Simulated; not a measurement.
A set of 12 reactions (redistribution), with CCSD(T)/CBS values in kJ/mol:

| reaction | ΔE |
| --- | --- |
| `[NH2][Al]([Cl])[Br]` + `C[CH2][GaH][NH2]` → `C[CH2][Al]([Cl])[Br]` + `[NH2][GaH][NH2]` | 43.4 |
| `O[SiH2]N[SiH](O)O` + `C[SiH2]C(F)Cl` → `O[SiH](O)N[SiH2]Cl` + `C[SiH2]C(O)F` | 2.7 |
| `C=[N][AlH2]` + `N[SiH]([SiH3])O[SiH3]` → `C=[N][AlH][NH2]` + `[SiH3]O[SiH2][SiH3]` | -21.6 |
| `[F][GeH2][SH]` + `[OH][AlH][AlH2]` → `[F][GeH2][AlH2]` + `[OH][AlH][SH]` | -83.5 |
| `[CH3][GeH]([F])[N]=C=O` + `[Cl][AlH][Cl]` → `[CH3][GeH]([F])[Cl]` + `O=C=[N][AlH][Cl]` | -5.6 |
| `C[Si](C)(F)[GaH2]` + `CC[SiH3]` → `C[Si](C)(C)F` + `[SiH3][CH2][GaH2]` | -66.6 |
| `CC[SiH]1[AlH][SiH2]1` + `[AlH2][O]C[SiH3]` → `[SiH3]C[SiH]1[AlH][SiH2]1` + `CC[O][AlH2]` | -46.3 |
| `[SiH3][SnH3]` + `S[SiH2]CCl` → `ClC[SiH2][SnH3]` + `[SiH3]S` | 5.9 |
| `C=[CH][AlH][CH3]` + `[F][GeH2][CH2][SiH3]` → `C=[CH][AlH][CH2][SiH3]` + `[CH3][GeH2][F]` | -10.6 |
| `C[SiH]1CCO1` + `[AlH2][SiH2]Cl` → `C1C[SiH2]O1` + `[CH3][AlH][SiH2]Cl` | 4.4 |
| `CBC=[Se]` + `CB(F)[SiH3]` → `CBB(C)[SiH3]` + `FC=[Se]` | 233.5 |
| `C[SiH](F)[O][AlH2]` + `CB(F)C(N)F` → `NC(F)[B](F)[AlH2]` + `CO[SiH](C)F` | 270.5 |

Program: an electronic-structure code. Geometries: PBE0-D4/def2-TZVP. ΔE: electronic, gas phase. CCSD(T)/CBS is the MP2 limit (def2-TZVPP, def2-QZVPP) plus CCSD(T) − MP2 in def2-TZVPP, frozen cores. This one scheme is used for every species. DFT in def2-TZVPP. B3LYP here is the variant with VWN-RPA as its local correlation; programs differ in this. def2 core potentials past Kr. For Br, Ga, Ge, Se, Sn outer-core shells are correlated without core-valence functions, which leaves a few kJ/mol of doubt a bond. Scalar relativity is left out up to krypton. Each species was taken in one conformer, which may not be the lowest. Close contacts that the SMILES don't draw, and that count in the energies: Al···N 2.15 Å in `NC(F)[B](F)[AlH2]`.

**Question.** Give the mean, mean absolute and largest difference (level minus CCSD(T)/CBS, kJ/mol) for: PBE0-D4, B3LYP-D4, ωB97M-V, B2PLYP, PBE, MP2/def2-TZVPP, SCS-MP2/def2-TZVPP, CCSD/def2-TZVPP, CCSD(T)/def2-TZVPP, HF/def2-QZVPP, MP2/def2-QZVPP, SCS-MP2/def2-QZVPP, MP2/CBS(def2), CCSD/CBS(def2). (An estimate is asked.)

**Answer.** Computed: 
```csv
level,mean,mean absolute,largest
PBE0-D4,-2.1,6.1,-16.5
B3LYP-D4,-0.3,3.8,-11.7
ωB97M-V,-1.6,2.8,-9.2
B2PLYP,0.6,2.4,8.4
PBE,-2.2,8.2,-22.5
MP2/def2-TZVPP,0.9,2.7,11.6
SCS-MP2/def2-TZVPP,0.9,1.6,7.1
CCSD/def2-TZVPP,0.5,1.0,3.5
CCSD(T)/def2-TZVPP,0.3,1.0,4.0
HF/def2-QZVPP,1.5,4.8,20.4
MP2/def2-QZVPP,0.8,3.2,14.2
SCS-MP2/def2-QZVPP,0.8,1.7,9.8
MP2/CBS(def2),0.6,3.5,15.0
CCSD/CBS(def2),0.2,0.8,4.1
```

The largest T1 diagnostic in the set is 0.018, for `CBC=[Se]` (customary mark 0.02).

CCSD(T)/CBS is a level of theory with its own doubt, and the functionals carry their triple-zeta basis error, so these figures describe this set and don't rank the functionals.

Wall-clock times of runs on species here (4 to 15 atoms): PBE0-D4/def2-TZVPP single point (48 runs), 0.9 to 9.6 s each on 2 to 4 threads, plus one NVIDIA H100 GPU for 4 of the runs; B97M-V/def2-TZVPP single point (37 runs), 2.3 to 20 s each on 2 to 4 threads, plus one NVIDIA H100 GPU for 2 of the runs; wB97M-V/def2-TZVPP single point (48 runs), 3.3 to 30 s each on 2 to 4 threads, plus one NVIDIA H100 GPU for 4 of the runs; MP2/def2-QZVPP single point (46 runs), 3.7 to 59 s each on 2 to 4 threads, plus one NVIDIA H100 GPU for 4 of the runs; PBE0-D4/def2-TZVP relaxation (48 runs), 3.3 s to 7.7 min each on 2 to 4 threads, plus one NVIDIA H100 GPU for 4 of the runs; PBE0-D4/def2-TZVP vibrational analysis (37 runs), 11 s to 6 min each on 2 to 4 threads, plus one NVIDIA H100 GPU for 2 of the runs. They ran on various AMD EPYC, Arm Neoverse and Intel Xeon processors (where recorded). Some hosts and some GPUs were shared, and the program was a development build.
